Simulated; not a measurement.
The numbers below are computed, except where a source is named.
The americium ion Am32+, 63 electrons, occupied as [Kr] 4d10 4f14 5s2 5p1. Code: a radial shooting solver on a logarithmic mesh with Libxc functionals. Model: non-relativistic Kohn-Sham, LDA (Slater exchange, Perdew-Wang correlation), spin-unpolarised, spherical densities, point nucleus; relativity is left out, which matters for an element this heavy.

Unscreened Slater integrals over Kohn-Sham orbitals (hartree).

integral,value
"F0(5p,5p)",1.3680
"F2(5p,5p)",0.73646
"F0(5p,5s)",1.3791
"G1(5p,5s)",0.95418
"F0(5p,4f)",1.6826
"F2(5p,4f)",0.53859
"G2(5p,4f)",0.15291
"G4(5p,4f)",0.14736
"F0(5p,4d)",1.6657
"F2(5p,4d)",0.56293
"G1(5p,4d)",0.15783
"G3(5p,4d)",0.16104
"F0(5s,5s)",1.3908
"F0(5s,4f)",1.7024
"G3(5s,4f)",0.15415
"F0(5s,4d)",1.6850
"G2(5s,4d)",0.16628
"F0(4f,4f)",2.8476
"F2(4f,4f)",1.4948
"F4(4f,4f)",0.97174
"F6(4f,4f)",0.70970
"F0(4f,4d)",2.7247
"F2(4f,4d)",1.3568
"F4(4f,4d)",0.87894
"G1(4f,4d)",1.4286
"G3(4f,4d)",0.96969
"G5(4f,4d)",0.70748
"F0(4d,4d)",2.6567
"F2(4d,4d)",1.3618
"F4(4d,4d)",0.92292

Derived for the open shells (J is the average intra-shell exchange parameter used in DFT+U). 5p: J = F2/5 = 0.1473 hartree.

Run time: the run behind this took 0.09 s of wall time on one thread (processor not recorded).
